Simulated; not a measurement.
All-electron atom: neutral mendelevium in [Rn] 5f12 7s2 7p1 (not the ground configuration). Calculated with a radial shooting solver on a logarithmic mesh with Libxc functionals: scalar-relativistic Kohn-Sham, r2SCAN, spin-polarised, spherical densities, finite nucleus; open shells are filled with parallel spins first (spin-orbit coupling, left out, can overturn this in heavy ions); meta-GGA in the generalised Kohn-Sham scheme; Fermi nuclear charge, rms radius 5.89 fm (estimated from 0.836 A^(1/3) + 0.57 fm).

Radial electron density D(r) = 4 pi r^2 rho(r):

```
   r/bohr * D(r) (the largest magnitude, 205, reaches the edge; | marks zero)
 0.000689 |     *
0.0008151 |       *
0.0009642 |        *
 0.001131 |          *
 0.001338 |             *
 0.001583 |               *
 0.001858 |                  *
 0.002198 |                     *
   0.0026 |                         *
 0.003051 |                            *
 0.003609 |                                *
  0.00427 |                                   *
 0.005011 |                                     *
 0.005927 |                                       *
 0.007011 |                                        *
 0.008228 |                                       *
 0.009733 |                                      *
  0.01151 |                                    *
  0.01351 |                                  *
  0.01598 |                                  *
  0.01891 |                                     *
  0.02219 |                                         *
  0.02625 |                                               *
  0.03105 |                                                    *
  0.03644 |                                                      *
   0.0431 |                                                    *
  0.05099 |                                               *
  0.05983 |                                           *
  0.07078 |                                           *
  0.08372 |                                                *
  0.09825 |                                                    *
   0.1162 |                                                   *
   0.1375 |                                            *
   0.1613 |                                    *
   0.1909 |                                  *
   0.2258 |                                      *
   0.2649 |                                       *
   0.3134 |                                *
   0.3708 |                      *
   0.4351 |               *
   0.5147 |             *
   0.6088 |             *
   0.7145 |            *
   0.8452 |         *
   0.9998 |      *
    1.173 |    *
    1.388 |   *
    1.642 | *
    1.927 |*
    2.279 |*
    2.696 *
    3.164 *
    3.743 *
    4.427 *
    5.195 *
    6.146 *
     7.27 *
    8.532 *
    10.09 *
    11.94 *
    14.01 *
```

D(r) has 5 maxima, at r = 0.00701, 0.0367, 0.105, 0.253, 0.567 bohr, and minima at 0.0148, 0.0648, 0.180, 0.515 bohr, inside which lie 1.80, 10.66, 30.15, 63.60 electrons.

The calculation behind this took 0.37 s (wall time) on one thread of Arm Neoverse V1. The host was shared, so the time is rough.
